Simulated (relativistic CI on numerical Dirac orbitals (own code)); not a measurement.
**Electric-dipole lines of Cf²¹⁺**

Computed by Dirac-Coulomb-Breit CI, orbitals from a KLI potential per configuration, model QED, unscaled Slater integrals (own radial code, finite nucleus).

Configuration list (outside the closed core [Kr] 4d10): 4f¹⁴5s²5p⁶5d⁹, 4f¹⁴5s²5p⁶5d⁸5f, 4f¹⁴5s²5p⁵5d¹⁰, 4f¹⁴5s²5p⁶5d⁸6s, 4f¹⁴5s²5p⁶5d⁸5g, 4f¹⁴5s5p⁶5d¹⁰, 4f¹⁴5s²5p⁵5d⁹5f, 4f¹⁴5s²5p⁶5d⁸6p, 4f¹⁴5s²5p⁶5d⁷5f6s, 4f¹⁴5s²5p⁶5d⁷6s6p, 4f¹⁴5s²5p⁶5d⁸6d, 4f¹⁴5s²5p⁵5d⁹5g, 4f¹⁴5s5p⁶5d⁹5f, 4f¹⁴5s²5p⁵5d⁹6s, 4f¹⁴5s²5p⁶5d⁸7s, 4f¹⁴5s²5p⁶5d⁸6f, 4f¹⁴5s²5p⁶5d⁷5f5g, 4f¹⁴5s²5p⁶5d⁸7p, 4f¹⁴5s²5p⁶5d⁸7f, 4f¹⁴5s²5p⁶5d⁸8p, 4f¹⁴5s²5p⁵5d⁹6d, 4f¹³5s²5p⁶5d¹⁰, 4f¹⁴5s5p⁶5d⁸6s6p, 4f¹⁴5s²5p⁶5d⁷6s², 4f¹⁴5s²5p⁶5d⁶5f6s², 4f¹⁴5s²5p⁶5d⁶5g6s², 4f¹⁴5s²5p⁵5d⁷5f6s², 4f¹⁴5p⁶5d¹⁰6s, 4f¹⁴5p⁵5d¹⁰5f6s. Double excitations out of closed p, d and f shells are left out; levels of such configurations are missing from the list, as are those of other unlisted configurations, and high levels can miss mixing partners.

| λ vac (Å) | Lower | Upper | A (s⁻¹) | log gf | S velocity/length |
| --- | --- | --- | --- | --- | --- |
| 47.769 | 4f¹⁴5s²5p⁶5d⁹ ²D5/2 [1] | 4f¹⁴5s²5p⁵5d⁹6s ²D°5/2 [189] | 6.11e+11 | 0.10 | 0.80 |
| 47.795 | 4f¹⁴5s²5p⁶5d⁹ ²D5/2 [1] | 4f¹⁴5s²5p⁵5d⁹6s ²F°7/2 [187] | 1.02e+12 | 0.45 | 0.81 |
| 55.741 | 4f¹⁴5s²5p⁶5d⁹ ²D3/2 [2] | 4f¹⁴5s²5p⁵5d¹⁰ ²P°1/2 [146] | 5.47e+12 | 0.71 | 0.87 |
| 64.231 | 4f¹⁴5s²5p⁶5d⁹ ²D5/2 [1] | 4f¹⁴5s²5p⁶5d⁸6p ²P°3/2 [120] | 7.95e+11 | 0.29 | 0.85 |
| 64.319 | 4f¹⁴5s²5p⁶5d⁹ ²D3/2 [2] | 4f¹⁴5s²5p⁶5d⁸6p ²F°5/2 [135] | 7.57e+11 | 0.45 | 0.85 |
| 64.600 | 4f¹⁴5s²5p⁶5d⁹ ²D3/2 [2] | 4f¹⁴5s²5p⁶5d⁸6p ²D°3/2 [132] | 5.96e+11 | 0.17 | 0.83 |
| 64.648 | 4f¹⁴5s²5p⁶5d⁹ ²D5/2 [1] | 4f¹⁴5s²5p⁶5d⁸6p ²D°5/2 [118] | 7.63e+11 | 0.46 | 0.82 |
| 65.012 | 4f¹⁴5s²5p⁶5d⁹ ²D5/2 [1] | 4f¹⁴5s²5p⁶5d⁸6p ²D°5/2 [117] | 6.00e+11 | 0.36 | 0.82 |
| 65.147 | 4f¹⁴5s²5p⁶5d⁹ ²D5/2 [1] | 4f¹⁴5s²5p⁶5d⁸6p ²F°7/2 [115] | 5.12e+11 | 0.42 | 0.82 |
| 65.271 | 4f¹⁴5s²5p⁶5d⁹ ²D3/2 [2] | 4f¹⁴5s²5p⁶5d⁸6p ²D°3/2 [129] | 6.14e+11 | 0.20 | 0.81 |
| 67.991 | 4f¹⁴5s²5p⁶5d⁹ ²D5/2 [1] | 4f¹⁴5s²5p⁶5d⁸5f ²P°3/2 [111] | 6.03e+12 | 1.22 | 0.70 |
| 68.014 | 4f¹⁴5s²5p⁶5d⁹ ²D5/2 [1] | 4f¹⁴5s²5p⁶5d⁸5f ²F°7/2 [110] | 6.01e+12 | 1.52 | 0.70 |
| 68.663 | 4f¹⁴5s²5p⁶5d⁹ ²D5/2 [1] | 4f¹⁴5s²5p⁶5d⁸5f ²D°5/2 [109] | 5.30e+12 | 1.35 | 0.65 |
| 68.675 | 4f¹⁴5s²5p⁶5d⁹ ²D3/2 [2] | 4f¹⁴5s²5p⁶5d⁸5f ²F°5/2 [123] | 5.88e+12 | 1.40 | 0.69 |
| 68.827 | 4f¹⁴5s²5p⁶5d⁹ ²D3/2 [2] | 4f¹⁴5s²5p⁶5d⁸5f ²D°3/2 [122] | 5.11e+12 | 1.16 | 0.66 |
| 70.596 | 4f¹⁴5s²5p⁶5d⁹ ²D5/2 [1] | 4f¹⁴5s²5p⁶5d⁸6p ²F°7/2 [104] | 3.26e+11 | 0.29 | 0.61 |
| 71.215 | 4f¹⁴5s²5p⁶5d⁹ ²D5/2 [1] | 4f¹⁴5s²5p⁶5d⁸6p ²D°5/2 [100] | 1.95e+11 | -0.05 | 0.55 |
| 71.983 | 4f¹⁴5s²5p⁶5d⁹ ²D3/2 [2] | 4f¹⁴5s²5p⁶5d⁸5f ²D°3/2 [112] | 6.28e+11 | 0.29 | 0.53 |
| 76.795 | 4f¹⁴5s²5p⁶5d⁹ ²D3/2 [2] | 4f¹⁴5s²5p⁶5d⁸5f ²P°1/2 [107] | 1.79e+12 | 0.50 | 0.54 |
| 84.790 | 4f¹⁴5s²5p⁶5d⁸6s ⁴F9/2 [3] | 4f¹⁴5s²5p⁶5d⁷5f6s ⁴H°11/2 [291] | 9.66e+10 | 0.10 | 0.54 |
| 87.769 | 4f¹⁴5s²5p⁶5d⁸5f ⁴H°13/2 [21] | 4f¹⁴5s²5p⁵5d⁹5f ⁴H13/2 [391] | 2.80e+11 | 0.66 | 0.97 |
| 88.271 | 4f¹⁴5s²5p⁶5d⁸5f ⁴H°11/2 [15] | 4f¹⁴5s²5p⁵5d⁹5f ⁴G11/2 [350] | 2.10e+11 | 0.47 | 1.03 |
| 88.440 | 4f¹⁴5s²5p⁶5d⁸5f ²I°13/2 [14] | 4f¹⁴5s²5p⁵5d⁹5f ²I13/2 [336] | 3.43e+11 | 0.75 | 1.02 |
| 88.983 | 4f¹⁴5s²5p⁶5d⁸5f ⁴H°11/2 [15] | 4f¹⁴5s²5p⁵5d⁹5f ²I13/2 [336] | 3.35e+11 | 0.75 | 1.16 |
| 89.289 | 4f¹⁴5s²5p⁶5d⁸5f ⁴I°15/2 [16] | 4f¹⁴5s²5p⁵5d⁹5f ⁴I15/2 [339] | 3.24e+11 | 0.79 | 1.00 |
| 89.999 | 4f¹⁴5s²5p⁶5d⁸5f ⁴H°13/2 [21] | 4f¹⁴5s²5p⁵5d⁹5f ⁴I15/2 [339] | 4.04e+11 | 0.89 | 1.11 |
| 90.873 | 4f¹⁴5s²5p⁶5d⁸5f ⁴G°11/2 [32] | 4f¹⁴5s²5p⁵5d⁹5f ⁴H13/2 [391] | 3.58e+11 | 0.79 | 1.12 |
| 91.068 | 4f¹⁴5s²5p⁶5d⁸5f ²I°13/2 [14] | 4f¹⁴5s²5p⁶5d⁸5g ²K15/2 [293] | 5.70e+11 | 1.05 | 1.29 |
| 92.751 | 4f¹⁴5s²5p⁶5d⁸5f ⁴I°15/2 [16] | 4f¹⁴5s²5p⁶5d⁸5g ⁴K17/2 [286] | 6.43e+11 | 1.17 | 1.28 |
| 94.281 | 4f¹⁴5s²5p⁶5d⁸5f ⁴H°11/2 [15] | 4f¹⁴5s²5p⁵5d⁹5f ⁴I13/2 [259] | 1.32e+11 | 0.39 | 1.56 |
| 94.296 | 4f¹⁴5s²5p⁶5d⁸5f ²H°11/2 [26] | 4f¹⁴5s²5p⁶5d⁸5g ⁴H13/2 [292] | 2.24e+11 | 0.62 | 1.40 |
| 94.592 | 4f¹⁴5s²5p⁶5d⁸5f ⁴G°11/2 [32] | 4f¹⁴5s²5p⁶5d⁸5g ⁴H13/2 [317] | 2.06e+11 | 0.59 | 1.41 |
| 96.178 | 4f¹⁴5s²5p⁶5d⁸5f ⁴H°13/2 [21] | 4f¹⁴5s²5p⁵5d⁹5f ⁴I15/2 [252] | 1.28e+11 | 0.45 | 1.57 |
| 115.09 | 4f¹⁴5s²5p⁶5d⁸5f ⁴I°15/2 [16] | 4f¹⁴5s²5p⁶5d⁸6d ⁴H13/2 [155] | 1.15e+11 | 0.50 | 0.86 |
| 119.03 | 4f¹⁴5s²5p⁶5d⁸5f ²I°13/2 [14] | 4f¹⁴5s²5p⁶5d⁸6d ²H11/2 [149] | 1.02e+11 | 0.41 | 0.84 |
| 192.03 | 4f¹⁴5s²5p⁶5d⁸6s ⁴F9/2 [3] | 4f¹⁴5s²5p⁶5d⁸6p ⁴F°9/2 [116] | 4.54e+10 | 0.40 | 0.64 |
| 192.38 | 4f¹⁴5s²5p⁶5d⁸6s ²D5/2 [5] | 4f¹⁴5s²5p⁶5d⁸6p ²F°7/2 [119] | 5.53e+10 | 0.39 | 0.63 |
| 195.99 | 4f¹⁴5s²5p⁶5d⁸6s ⁴F9/2 [3] | 4f¹⁴5s²5p⁶5d⁸6p ⁴G°11/2 [114] | 7.23e+10 | 0.70 | 0.62 |
| 195.99 | 4f¹⁴5s²5p⁶5d⁸6s ²D5/2 [5] | 4f¹⁴5s²5p⁶5d⁸6p ²D°5/2 [118] | 3.47e+10 | 0.08 | 0.61 |
| 196.27 | 4f¹⁴5s²5p⁶5d⁸6s ²F7/2 [4] | 4f¹⁴5s²5p⁶5d⁸6p ²D°5/2 [117] | 6.46e+10 | 0.35 | 0.62 |
| 196.36 | 4f¹⁴5s²5p⁶5d⁸6s ⁴F7/2 [25] | 4f¹⁴5s²5p⁶5d⁸6p ⁴G°9/2 [126] | 7.07e+10 | 0.61 | 0.62 |
| 197.26 | 4f¹⁴5s²5p⁶5d⁸6s ²F7/2 [4] | 4f¹⁴5s²5p⁶5d⁸6p ⁴F°9/2 [116] | 2.79e+10 | 0.21 | 0.62 |
| 197.51 | 4f¹⁴5s²5p⁶5d⁸6s ²F7/2 [4] | 4f¹⁴5s²5p⁶5d⁸6p ²F°7/2 [115] | 4.05e+10 | 0.28 | 0.62 |
| 198.65 | 4f¹⁴5s²5p⁶5d⁸6s ²G9/2 [35] | 4f¹⁴5s²5p⁶5d⁸6p ²H°11/2 [134] | 6.97e+10 | 0.69 | 0.62 |
| 388.13 | 4f¹⁴5s²5p⁶5d⁸6s ⁴F9/2 [3] | 4f¹⁴5s²5p⁶5d⁸6p ⁴D°7/2 [74] | 6.98e+09 | 0.10 | 0.23 |

Terms are leading LS components. Brackets give the number of a level in order of energy, since labels repeat. The list gives strong lines, with weight on those to low levels, among the lowest 400 of 6535 levels, so that lines to higher ones, which can be the strongest, are missing. Levels whose partners in the same complex of configurations lie outside the list can be far off, and so can their lines. Rates are taken at the computed energies, electric ones in the length gauge. A velocity-to-length ratio far from 1 marks an uncertain rate.

At this charge energies of transitions that change n are usually good to better than 1 %, and those within a shell (Δn = 0) to a few per cent.

LS names give the leading component of a level, which can be under half, so a name can repeat, a term be missing and a line seem to break the LS rules.

The run behind this took 8.2 s (wall time) on one thread of Intel Xeon 6975P-C (Granite Rapids). The host was shared with other jobs, which can slow a run.
